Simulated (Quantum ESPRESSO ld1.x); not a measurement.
Task: Bk3+, configuration [Rn] 5f8 (the NIST ground configuration). Calculated with ld1.x of Quantum ESPRESSO 7.5: scalar-relativistic Kohn-Sham, exchange-only LDA, spin-polarised, spherical densities, point nucleus; open shells are filled with parallel spins first. Some entries of the table are withheld. Estimate them.

orbital,occ.,eigenvalue (Ry),<1/r> (bohr^-1),r(max) (bohr)
1s down,1,-9723.94,136.0,0.0074
1s up,1,-9723.94,136.0,0.0074
2s up,1,-1857.50,32.06,0.044
2s down,1,-1857.50,32.06,0.044
2p up,3,-1511.21,25.85,0.039
2p down,3,-1511.21,25.85,0.039
3s up,1,-478.299,11.74,0.126
3s down,1,-478.243,11.74,0.126
3p up,3,-383.483,10.02,0.130
3p down,3,-383.425,10.02,0.130
3d up,5,-308.334,9.234,0.107
3d down,5,-308.287,9.235,0.107
4s up,1,-126.968,5.140,0.281
4s down,1,-126.926,5.139,0.281
4p up,3,-96.0951,4.445,0.302
4p down,3,-96.0560,4.445,0.302
4d up,5,-67.5298,4.014,0.304
4d down,5,-67.4865,4.014,0.304
4f up,7,-38.0790,3.676,0.261
4f down,7,-38.0187,3.677,0.261
5s up,1,-30.4736,2.361,0.572
5s down,1,-30.2807,2.368,0.572
5p up,3,-20.6746,2.014,0.640
5p down,3,-20.4325,2.021,0.640
5d up,5,-11.0620,1.686,0.716
5d down,5,-10.7793,1.692,0.716
6s up,1,-6.07383,1.014,1.20
6s down,1,-5.80660,1.004,1.20
6p up,3,-3.70572,0.7997,1.45
6p down,3,-3.50523,0.7830,1.46
5f up,7,-2.34554,(1),0.895
5f down,1,-2.06537,(2),0.888
7s up,0,-1.69633,0.4191,2.79
6d up,0,-1.67620,0.5334,2.01
7s down,0,-1.63957,0.4101,2.83
6d down,0,-1.57762,0.5117,2.07

Result: 
(1) 5f up <1/r> (bohr^-1): 1.145
(2) 5f down <1/r> (bohr^-1): 1.127

Timing: the calculation behind this took 1.2 s of wall time on one thread (processor not recorded).
